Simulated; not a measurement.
Program: an electronic-structure code.

Input:

```yaml
crystal:
  periodic: [false, false, false]
  atoms:
    - { symbol: Si, position_ang: [0.011364, -0.081773, -0.024388] }
    - { symbol: Cl, position_ang: [-0.458103, 0.081009, 2.108757] }
    - { symbol: H, position_ang: [1.429755, 0.184957, -0.239331] }
    - { symbol: O, position_ang: [-0.899203, 1.056328, -0.800932] }
    - { symbol: C, position_ang: [-2.230889, 1.548521, -0.914315] }
    - { symbol: H, position_ang: [-2.660819, 1.702356, 0.065988] }
    - { symbol: H, position_ang: [-2.17969, 2.48692, -1.43983] }
    - { symbol: H, position_ang: [-2.836103, 0.850075, -1.474799] }
    - { symbol: O, position_ang: [-0.318985, -1.655236, -0.455102] }
    - { symbol: H, position_ang: [-0.978528, -2.302256, -0.266948] }
basis:
  gaussian: { orbitals: "6-31G" }
hamiltonian:
  xc: hf
md:
  timestep: 0.5
  n_steps: 25
  ensemble: nve
  temperature: 1000.0
  initial_velocities: maxwell_boltzmann
  seed: 443760
  masses: [{ species: H, mass: 10.0 }]
  friction: 0.01
```

Command:

```bash
$ dft run input.yaml --threads 1 --pin off --max-ram 2048MiB --backend cpu --events-out ev --progress --plain --runs-dir out
```

Task: Does this input run?

Result: The program refused the input.

```
Error: invalid value for `md.friction`: only applies to ensemble: nvt_langevin or npt_langevin — drop it or switch ensemble
```

The run behind this (10 atoms in its input) lasted 0.03 s of wall time on one thread of Arm Neoverse V1. The host was shared, and the program was a development build.
